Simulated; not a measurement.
`[NH2][ZnH]` + `BNC` → `B[N](C)[ZnH]` + NH₃  (ligand exchange at a Zn–N bond)

Program: an electronic-structure code. Geometries: PBE0-D4/def2-TZVP. ΔE: electronic, gas phase. CCSD(T)/CBS is the MP2 limit (def2-TZVPP, def2-QZVPP) plus CCSD(T) − MP2 in def2-TZVPP, frozen cores. This one scheme is used for every species. DFT in def2-TZVPP. B3LYP here is the variant with VWN-RPA as its local correlation; programs differ in this. Scalar relativity is left out up to krypton.

Question: Is it downhill or uphill in electronic energy at CCSD(T)/CBS, and by how much? (An estimate is asked.)

Answer: Computed: Nearly level: ΔE = -0.01 eV.

Question: What do these levels give: B3LYP-D4, ωB97X-V, r2SCAN, B3LYP, HF/def2-TZVPP, MP2/def2-TZVPP, SCS-MP2/def2-TZVPP, CCSD/def2-TZVPP, MP2/def2-QZVPP, SCS-MP2/def2-QZVPP, HF/CBS(def2), CCSD/CBS(def2)? (Best estimate.)

Answer: Computed: B3LYP-D4 0.02, ωB97X-V 0.03, r2SCAN 0.01, B3LYP 0.08, HF/def2-TZVPP 0.06, MP2/def2-TZVPP -0.05, SCS-MP2/def2-TZVPP -0.03, CCSD/def2-TZVPP -0.03, MP2/def2-QZVPP -0.02, SCS-MP2/def2-QZVPP 0.00, HF/CBS(def2) 0.07, CCSD/CBS(def2) 0.02 eV.

Largest T1 diagnostic among the species: 0.016.

The D4 term adds −0.06 eV with B3LYP and −0.03 eV with PBE0; it sums over pairs of atoms, weighted by their polarisabilities, and B3LYP, whose exchange is more repulsive, gets the larger term. In def2-TZVPP, CCSD(T) changes the Hartree–Fock value by −0.11 eV (the triples alone add −0.02 eV) and MP2 changes it by −0.11 eV.

Wall-clock times of runs on species here (4 to 10 atoms): PBE0-D4/def2-TZVPP single point (4 runs), 0.46 to 2.2 s each; wB97X-V/def2-TZVPP single point (4 runs), 1.9 to 5.5 s each; PBE0-D4/def2-TZVP relaxation (4 runs), 2.4 to 20 s each; PBE0-D4/def2-TZVP vibrational analysis (3 runs), 7.5 to 28 s each. They ran on 2 to 4 threads of various AMD EPYC and Arm Neoverse processors (where recorded). Some hosts were shared with other jobs. The program was a development build.
